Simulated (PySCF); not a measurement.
**Electronic structure of At³⁺ (astatine, charge +3) at the B3LYP level**

Configuration: [Xe] 4f14 5d10 6s2 6p2, high-spin 3P determinant. Computed with PySCF 2.14 in aug-cc-pVQZ-DK3 (10s9p7d4f2g, 118 functions), with scalar relativity by spin-free X2C-1e.

```
Total energy                                                  : -22869.02 hartree
One-electron energy                                           : -31121.93 hartree
Hartree (Coulomb) energy                                      : 8674.23 hartree
Exchange-correlation energy                                   : -421.32 hartree
⟨S²⟩                                                          : 2.0011
⟨L²⟩                                                          : 2.004
Sum of ⟨r⟩                                                    : 42.62 bohr
Sum of ⟨r²⟩                                                   : 46.69 bohr²
Traceless quadrupole moment −½Σ⟨3z² − r²⟩ along its main axis : 2.14 e·bohr²
Langevin diamagnetic susceptibility                           : -37.0 ×10⁻⁶ cm³/mol
Time after the integrals                                      : about 7 core-seconds
```

```tsv
shell	electrons	mean orbital energy (eV)	spread (eV)	rms radius, mean of both spins (bohr)
1s α	1	-95632.0	0	0.0173
1s β	1	-95632.0	0	0.0173
2s α	1	-17395.1	0	0.0695
2s β	1	-17395.1	0	0.0695
2p α	3	-14894.8	0.029	0.0644
2p β	3	-14894.8	0.076	0.0644
3s α	1	-4283.7	0	0.177
3s β	1	-4283.7	0	0.177
3p α	3	-3567.9	0.111	0.181
3p β	3	-3567.9	0.163	0.181
3d α	5	-2829.3	0.114	0.165
3d β	5	-2829.3	0.143	0.165
4s α	1	-1040.2	0	0.386
4s β	1	-1040.1	0	0.386
4p α	3	-803.34	0.262	0.413
4p β	3	-803.25	0.347	0.413
4d α	5	-527.58	0.291	0.436
4d β	5	-527.51	0.346	0.436
4f α	7	-230.54	0.318	0.454
4f β	7	-230.47	0.374	0.454
5s α	1	-221.55	0	0.838
5s β	1	-221.34	0	0.838
5p α	3	-152.15	0.544	0.948
5p β	3	-151.94	0.763	0.948
5d α	5	-71.832	0.637	1.19
5d β	5	-71.494	0.899	1.19
6s α	1	-49.264	0	1.96
6s β	1	-47.362	0	1.96
6p α	2	-34.065	0	2.38
```

Spin-orbit coupling is strong in this species (close to jj coupling), so the high-spin LS determinant is a model state, not a physical level.

Densities and radii are taken from the X2C orbitals without a picture-change correction, which distorts them close to the nucleus.
